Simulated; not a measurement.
Results of a calculation; reference values are marked as such.
Species: the arsenic ion As3+. Configuration: [Ar] 3d10 4s2. Code: a radial shooting solver on a logarithmic mesh with Libxc functionals. Model: Dirac Kohn-Sham, LDA (Slater exchange, Perdew-Zunger correlation), spin-unpolarised, spherical densities, finite nucleus; Fermi nuclear charge, rms radius 4.0968 fm.

Unscreened Slater integrals over Kohn-Sham orbitals (hartree). Large and small components are both included. Empty in this configuration: 4p1/2.

integral            value
F0(4s1/2,4s1/2)   0.51805
F0(4s1/2,3d5/2)   0.65448
G2(4s1/2,3d5/2)  0.065119
F0(4s1/2,3d3/2)   0.65499
G2(4s1/2,3d3/2)  0.064309
F0(4s1/2,3p3/2)   0.66050
G1(4s1/2,3p3/2)  0.046422
F0(4s1/2,4p1/2)   0.48231
G1(4s1/2,4p1/2)   0.32577
F0(3d5/2,3d5/2)    1.3671
F2(3d5/2,3d5/2)   0.64360
F4(3d5/2,3d5/2)   0.40259
F0(3d5/2,3d3/2)    1.3717
F2(3d5/2,3d3/2)   0.64563
G2(3d5/2,3d3/2)   0.64454
G4(3d5/2,3d3/2)   0.40320
F0(3d5/2,3p3/2)    1.4039
F2(3d5/2,3p3/2)   0.66823
G1(3d5/2,3p3/2)   0.81460
G3(3d5/2,3p3/2)   0.50049
F0(3d5/2,4p1/2)   0.58319
G3(3d5/2,4p1/2)  0.043918
F0(3d3/2,3d3/2)    1.3763
F2(3d3/2,3d3/2)   0.64770
F0(3d3/2,3p3/2)    1.4086
F2(3d3/2,3p3/2)   0.67000
G1(3d3/2,3p3/2)   0.81561
G3(3d3/2,3p3/2)   0.50123
F0(3d3/2,4p1/2)   0.58359
G1(3d3/2,4p1/2)  0.048535
F0(3p3/2,3p3/2)    1.4552
F2(3p3/2,3p3/2)   0.72690
F0(3p3/2,4p1/2)   0.58763
G2(3p3/2,4p1/2)  0.035204
F0(4p1/2,4p1/2)   0.45400

Cost: the run behind this took 0.1 s on one thread (processor not recorded).
